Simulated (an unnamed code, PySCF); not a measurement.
System: C3H4N2, charge 0, singlet. C3H4N2 (SMILES c1cn[nH]c1).
B3LYP-D3(BJ)/def2-TZVP minimum from the unnamed code:
```
C
N 1 1.3538
H 2 1.0047 1 127.82
N 2 1.3442 3 119.07 1 180.00
C 4 1.3274 2 104.37 3 -180.00
H 1 1.0766 2 122.01 3 0.00
C 1 1.3768 6 131.82 2 180.00
H 7 1.0758 1 127.18 6 0.00
H 5 1.0780 4 119.69 2 -180.00
```

Quantity: enthalpy of formation at 298 K (by atomisation, with rigid-rotor harmonic-oscillator terms from PySCF's Hessian at B3LYP-D3(BJ)/def2-TZVP and the atoms' measured values of the G2/97 table; no spin-orbit terms), in kcal/mol. Open shells are spin-unrestricted; no spin-orbit coupling. CBS(X,Y): correlation extrapolated as X^-3, Hartree-Fock from the larger set. A bracket is a step between two methods taken in the basis named. Functionals run without relativity, which enters their misses. Double hybrids freeze cores in their MP2 part. 'core' is core correlation in cc-pwCVTZ, 'X2C' scalar relativity in cc-pVTZ-DK, both at CCSD(T). For partners of very few electrons the exact lower level stands in for a higher one.

Measured: 42.9 kcal/mol, 179.4 kJ/mol (CRC Handbook, as tabulated in the package chemicals); atomic spin-orbit terms, which the calculations lack, would raise the computed values.

Task: What does PBE/def2-TZVPD (unnamed code) give here, and how do the other levels compare?

Result: PBE gives -2.4 kcal/mol, 45.3 kcal/mol below it. Errors of the others: r2SCAN/def2-TZVPD (unnamed code) -3.6; PBE0/def2-TZVPD (unnamed code) -14.5; B2PLYP/def2-TZVPD (unnamed code) 5.7; CCSD(T)/CBS(cc-pVTZ,cc-pVQZ) + core + X2C (unnamed code) -0.5; CCSD(T)/CBS(cc-pVTZ,cc-pVQZ) + [CCSDT(Q) - CCSD(T)]/cc-pVDZ + core + X2C (unnamed code) -1.5 kcal/mol. Nearer than PBE: r2SCAN/def2-TZVPD, PBE0/def2-TZVPD, B2PLYP/def2-TZVPD, CCSD(T)/CBS(cc-pVTZ,cc-pVQZ) + core + X2C, CCSD(T)/CBS(cc-pVTZ,cc-pVQZ) + [CCSDT(Q) - CCSD(T)]/cc-pVDZ + core + X2C.
